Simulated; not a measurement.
Results of a calculation; reference values are marked as such.
Species: Cs2+. Configuration: [Kr] 4d9 5s2 5p5 6p1 (not the ground configuration). Level of theory: Dirac Kohn-Sham, PBEsol, spin-unpolarised, spherical densities, finite nucleus; open shells fill j = l - 1/2 first; Fermi nuclear charge, rms radius 4.8041 fm (a radial shooting solver on a logarithmic mesh with Libxc functionals).

Normalised radial functions P(r) = r R(r) (large component), r in bohr:

```
   r/bohr * 4d3/2 (the largest magnitude, 1.21, reaches the edge; | marks zero)
 0.001685                             *
 0.002658                             *
 0.004228                             *
  0.00667                             *
  0.01061                             *
  0.01674                             *
  0.02641                             |*
    0.042                             | *
  0.06627                             |    *
   0.1054                             |          *
   0.1663                             |              *
   0.2645                             |        *
   0.4172                  *          |
   0.6636  *                          |
    1.047         *                   |
    1.665                       *     |
    2.627                            *|
    4.178                             *
    6.592                             *
    10.48                             *
```

4d3/2: eigenvalue -105.90 eV, 1 radial node at r = 0.331 bohr, <r> = 0.816 bohr, 90 % of the charge inside 1.23 bohr.

The run behind this took 0.14 s (wall time) on one thread (processor not recorded).
